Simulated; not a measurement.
# Molecular dynamics of BH7O4

The input (input.yaml):

```yaml
crystal:
  periodic: [false, false, false]
  atoms:
    - { symbol: B, position_ang: [-0.590526, 0.208908, -0.502877] }
    - { symbol: H, position_ang: [0.758541, -0.041943, -0.920269] }
    - { symbol: O, position_ang: [-1.39956, -0.870906, -0.916883] }
    - { symbol: O, position_ang: [-0.950849, 1.484342, -0.987166] }
    - { symbol: H, position_ang: [0.702398, -0.463778, 1.210168] }
    - { symbol: O, position_ang: [-0.42346, 0.12879, 1.035353] }
    - { symbol: H, position_ang: [1.39458, -0.515239, -0.171915] }
    - { symbol: O, position_ang: [1.744848, -0.885364, 0.894091] }
    - { symbol: H, position_ang: [-1.93384, -0.610442, -1.688554] }
    - { symbol: H, position_ang: [-0.528886, 2.19457, -0.472788] }
    - { symbol: H, position_ang: [-1.175048, -0.416173, 1.348125] }
    - { symbol: H, position_ang: [2.401803, -0.212868, 1.172613] }
basis:
  gaussian: { orbitals: def2-SVP }
hamiltonian:
  xc: blyp
  dispersion: d4
md:
  timestep: 0.5
  n_steps: 200
  ensemble: nve
  temperature: 100.0
  initial_velocities: maxwell_boltzmann
  seed: 8395
```

Command:

```bash
$ dft run input.yaml --threads 2 --pin off --max-ram 3072MiB --backend cpu --events-out ev --progress --plain --runs-dir out
```

It starts at the highest image of a converged band. Of that band: Neighbouring images differ by up to 1.3 eV, so the band resolves the path poorly. A vibrational analysis at the climbing image gives one clearly imaginary mode, 1272i cm⁻¹: a first-order saddle point.

Output, in part (step lines, the closing report, with atoms numbered from 0):

```
md step     0: t =     0.00 fs  T =   100.0 K  F+E_penalty+E_count = -8972.01419891 eV  E_kin = 0.129260 eV  conserved = -8971.88493891 eV  (28 SCF iters)
[... lines left out ...]
Total energy: -8972.28806920 eV, -329.7255049079 hartree
Atom 0 at    -0.666102     0.487482    -1.124610 Å, force    -1.644897     0.116612     0.476175 eV/Å
Atom 1 at     0.495056     0.502828    -1.060723 Å, force     1.262778     0.104174     0.041593 eV/Å
Atom 2 at    -1.260076    -0.762979    -1.078407 Å, force     0.716965     0.080919    -0.410057 eV/Å
Atom 3 at    -1.470320     1.604788    -1.300744 Å, force    -0.398221    -1.324947    -0.272857 eV/Å
Atom 4 at     0.407022    -0.462442     1.397168 Å, force    -0.708100     1.657224     0.596195 eV/Å
Atom 5 at    -0.343869     0.221571     1.630869 Å, force     0.824598    -2.165337    -0.701432 eV/Å
Atom 6 at     1.977303    -1.806681     0.314352 Å, force     0.063966     0.297472     0.567099 eV/Å
Atom 7 at     2.120902    -1.321751     1.170044 Å, force    -0.431655    -0.618728    -0.656859 eV/Å
Atom 8 at    -2.197808    -0.762908    -1.320168 Å, force    -0.448570     0.203433     0.071566 eV/Å
Atom 9 at    -1.191845     2.421160    -0.890474 Å, force     0.631244     0.689064     0.195058 eV/Å
Atom 10 at    -1.080454    -0.426773     1.483716 Å, force    -0.002961     0.657163     0.110366 eV/Å
Atom 11 at     2.819925    -0.689581     0.929929 Å, force     0.134852     0.302952    -0.016848 eV/Å
Dipole moment:     0.208826    -0.128138    -0.308884 e Å
```

The steps, from the saved trajectory:

| time (fs) | T (K) | potential energy less start (eV) | conserved less start (meV/atom) |
| --- | --- | --- | --- |
| 0.0 | 100 | 0.000 | 0.00 |
| 3.0 | 67 | 0.044 | 0.09 |
| 6.0 | 68 | 0.043 | 0.12 |
| 9.0 | 174 | -0.096 | 0.00 |
| 12.0 | 196 | -0.123 | 0.01 |
| 15.0 | 200 | -0.128 | 0.07 |
| 18.0 | 271 | -0.221 | -0.01 |
| 21.0 | 255 | -0.200 | 0.08 |
| 24.0 | 295 | -0.253 | 0.00 |
| 27.0 | 299 | -0.257 | -0.02 |
| 30.0 | 301 | -0.259 | 0.06 |
| 33.0 | 324 | -0.288 | 0.08 |
| 36.0 | 336 | -0.305 | -0.01 |
| 39.0 | 342 | -0.314 | -0.04 |
| 42.0 | 306 | -0.265 | 0.12 |
| 45.0 | 415 | -0.409 | -0.13 |
| 48.0 | 375 | -0.355 | 0.03 |
| 51.0 | 348 | -0.320 | 0.10 |
| 54.0 | 419 | -0.413 | -0.05 |
| 57.0 | 321 | -0.283 | 0.15 |
| 60.0 | 328 | -0.295 | 0.02 |
| 63.0 | 337 | -0.306 | 0.02 |
| 66.0 | 341 | -0.312 | -0.01 |
| 69.0 | 349 | -0.322 | -0.05 |
| 72.0 | 316 | -0.279 | 0.07 |
| 75.0 | 396 | -0.384 | -0.07 |
| 78.0 | 346 | -0.318 | 0.05 |
| 81.0 | 367 | -0.344 | 0.05 |
| 84.0 | 459 | -0.465 | -0.04 |
| 87.0 | 339 | -0.306 | 0.18 |
| 90.0 | 370 | -0.349 | -0.03 |
| 93.0 | 316 | -0.278 | 0.08 |
| 96.0 | 315 | -0.277 | 0.11 |
| 99.0 | 347 | -0.320 | -0.05 |

All steps were run. The conserved energy stayed within 0.2 meV per atom of its start (net change 0.054 meV per atom), so the integration is sound. The system heated up, since it started high on the potential surface and ran downhill. A run of 0.1 ps of so small a system gives no equilibrium averages. The orbitals stay closed-shell, which can raise the energy where a bond breaks towards radicals; this wasn't checked here.

The step under study would form B1–O6, H5–O8, H2–H7 and break B1–H2, H5–O6, H7–O8. These pairs go: B1–O6 1.55 → 2.79 Å, H5–O8 1.17 → 1.93 Å, H2–H7 1.09 → 3.07 Å, B1–H2 1.43 → 1.16 Å, H5–O6 1.28 → 1.04 Å, H7–O8 1.18 → 0.99 Å. In the last frame they stand as before the step (other bonds may differ from the relaxed reactants and products). It ends as BH3O2 + H2O + H2O. Pairs count as bonded within 1.25 times the sum of covalent radii (0.12 Å more for H–H).

Last frame:

```xyz
12
Properties=species:S:1:pos:R:3
B -0.666 0.487 -1.125
H 0.495 0.503 -1.061
O -1.260 -0.763 -1.078
O -1.470 1.605 -1.301
H 0.407 -0.462 1.397
O -0.344 0.222 1.631
H 1.977 -1.807 0.314
O 2.121 -1.322 1.170
H -2.198 -0.763 -1.320
H -1.192 2.421 -0.890
H -1.081 -0.427 1.484
H 2.820 -0.690 0.930
```

Run time: 4.5 min on 2 threads of Arm Neoverse V2, with other jobs on the host, peak memory 0.13 GiB.
